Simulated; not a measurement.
The nobelium ion No50+, configuration [Kr] 4d10 4f6 (the NIST ground configuration). Calculated with a radial shooting solver on a logarithmic mesh with Libxc functionals: Dirac Kohn-Sham, PBEsol, spin-unpolarised, spherical densities, point nucleus; open shells are shared between the two j in proportion to 2j + 1.

Radial electron density D(r) = 4 pi r^2 rho(r):

r (bohr),D(r) (e/bohr)
0.0005603,21.38
0.0006368,24.96
0.0007237,29.08
0.000816,33.48
0.0009274,38.81
0.001054,44.84
0.001198,51.63
0.001362,59.21
0.001547,67.58
0.001745,76.14
0.001983,85.98
0.002254,96.44
0.002562,107.4
0.002911,118.5
0.003309,129.6
0.003731,139.5
0.00424,149.3
0.004819,157.6
0.005477,164.0
0.006225,168.0
0.007075,169.4
0.008042,168.0
0.009067,164.5
0.01031,159.1
0.01171,153.0
0.01331,147.8
0.01513,145.2
0.0172,146.5
0.01939,152.1
0.02204,162.5
0.02504,175.9
0.02846,189.3
0.03235,199.0
0.03677,201.9
0.04146,197.2
0.04712,186.1
0.05355,173.4
0.06086,165.3
0.06917,166.6
0.07862,177.0
0.08864,189.3
0.1007,195.6
0.1145,186.9
0.1301,163.2
0.1479,133.6
0.1681,111.7
0.1911,105.7
0.2154,111.4
0.2448,117.5
0.2783,111.7
0.3163,90.75
0.3595,61.40
0.4086,34.02
0.4606,16.08
0.5236,5.761
0.595,1.596
0.6763,0.3324
0.7686,0.05026
0.8736,0.005316
0.985,0.0004506

D(r) has 4 maxima, at r = 0.00708, 0.0362, 0.101, 0.249 bohr, and minima at 0.0155, 0.0639, 0.188 bohr, inside which lie 2.13, 10.81, 30.11 electrons.

Run time: the run behind this took 0.18 s (wall time) on one thread (processor not recorded).
